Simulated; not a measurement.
Reactions of CH₃BClF (`FCBCl`).

Gas-phase electronic energies from the program, PBE0-D4/def2-TZVP geometries. CCSD(T)/CBS adds triple-zeta CCSD(T) − MP2 to the extrapolated MP2 energy (def2 sets, frozen cores). This one scheme is used for every species. Functionals use def2-TZVPP. Elements past krypton have def2 core potentials. For Ga, Ge, Mg, Mo, Se outer-core shells are correlated without core-valence functions, which leaves a few kJ/mol of doubt a bond. Scalar relativity is left out up to krypton. One conformer a species, not always the lowest. Close contacts that the SMILES don't draw, and that count in the energies: O···Ga 2.20 Å in `[CH3][GaH][O]CO`.

| reaction | MP2/CBS(def2) (kJ/mol) | PBE0-D4 (kJ/mol) | CCSD/CBS(def2) (kJ/mol) | CCSD(T)/CBS(def2) (kJ/mol) |
| --- | --- | --- | --- | --- |
| `FCBCl` + `[CH3][GaH][O]CO` → `OCBCl` + `[CH3][GaH][O]CF` | -5 | -7 | -5 | -4 |
| `FCBCl` + `[OH][GaH][GeH3]` → `OBCF` + `[Cl][GaH][GeH3]` | -103 | -109 | -109 | -105 |
| `FCBCl` + H₂Se → `ClB[SeH]` + fluoromethane | -87 | -76 | -77 | -80 |
| `FCBCl` + `[CH3][Mo](=[NH])(=[NH])[F]` → `FBCF` + `[CH3][Mo](=[NH])(=[NH])[Cl]` | -82 | -57 | -65 | -65 |
| `FCBCl` + `NC[SiH3]` → `FCNC[SiH3]` + `BCl` | 18 | 21 | 19 | 18 |
| `FCBCl` + `[NH2][AlH][NH2]` → `NBCF` + `[NH2][AlH][Cl]` | -136 | -138 | -137 | -136 |
| `FCBCl` + `C[CH2][Mg][OH]` → `OB(Cl)CF` + `C[CH2][MgH]` | 14 | -12 | 7 | 6 |

Largest T1 diagnostic: 0.022, for `[CH3][Mo](=[NH])(=[NH])[F]`.

Wall-clock times of runs on species here (3 to 13 atoms): PBE0-D4/def2-TZVPP single point (22 runs), 0.55 to 3.9 s each; PBE0-D4/def2-TZVP vibrational analysis (21 runs), 3.1 s to 6.8 min each. They ran on 2 to 4 threads of various AMD EPYC, Arm Neoverse and Intel Xeon processors (where recorded). Some hosts were shared, and the program was a development build.
